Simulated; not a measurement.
Reactions of H10Si4, SMILES `[SiH3][SiH2][SiH2][SiH3]`.

Calculated with an electronic-structure code (gas phase, PBE0-D4/def2-TZVP geometries, no zero-point term in ΔE). CBS: MP2 limit from def2 TZ/QZ plus the TZ coupled-cluster correction, frozen cores. This one scheme is used for every species. Elements past krypton have def2 core potentials. For Ge, Sn outer-core shells are correlated without core-valence functions, which leaves a few kJ/mol of doubt a bond. Scalar relativity is left out up to krypton. Each species was taken in one conformer, which may not be the lowest. Close contacts that the SMILES don't draw, and that count in the energies: H···Al 2.01 Å in `[AlH2][SiH2][SiH2][SiH3]`.

(1) Order these by ΔE at CCSD(T)/CBS, lowest first. (Estimate.)
A. `[SiH3][SiH2][SiH2][SiH3]` + `[OH][GeH]([F])[F]` → `[F][GeH]([F])[O][SiH3]` + trisilane
B. `[SiH3][SiH2][SiH2][SiH3]` + `NC(O)O` → `OC(O)N[SiH3]` + trisilane
C. `[SiH3][SiH2][SiH2][SiH3]` + `C[O][SnH]([OH])[Cl]` → `C[O][SnH]([Cl])[O][SiH3]` + trisilane
D. `[SiH3][SiH2][SiH2][SiH3]` + `B[N]1[CH2][AlH]1` → `[SiH3][N]1[CH2][AlH]1` + `B[SiH2][SiH2][SiH3]`
E. `[SiH3][SiH2][SiH2][SiH3]` + difluoromethane → `FC(F)[SiH2][SiH3]` + disilane
F. `[SiH3][SiH2][SiH2][SiH3]` + `B[NH][AlH2]` → `[AlH2][SiH2][SiH2][SiH3]` + `BN[SiH3]`
G. `[SiH3][SiH2][SiH2][SiH3]` + `[AlH3]` → `[AlH2][SiH2][SiH3]` + disilane
H. `[SiH3][SiH2][SiH2][SiH3]` + `[SiH3][SiH2][SiH2][GeH3]` → `[SiH3][SiH2][SiH2][GeH2][SiH2][SiH3]` + disilane

Largest T1 diagnostic: 0.014, for `B[SiH2][SiH2][SiH3]`.

Answers

(1) C (-1.01 eV), A (-0.92 eV), B (-0.30 eV), H (-0.20 eV), G (-0.01 eV), F (+0.32 eV), E (+0.50 eV), D (+0.95 eV).

Wall times of runs on species here (4 to 20 atoms): PBE0-D4/def2-TZVP relaxation (21 runs), 1.1 s to 3 min each on 2 to 8 threads, plus one NVIDIA H100 GPU for 3 of the runs; PBE0-D4/def2-TZVP vibrational analysis (15 runs), 6 s to 4 min each on 2 to 8 threads. They ran on various AMD EPYC, Arm Neoverse and Intel Xeon processors (where recorded). Some hosts and some GPUs were shared, and the program was a development build.
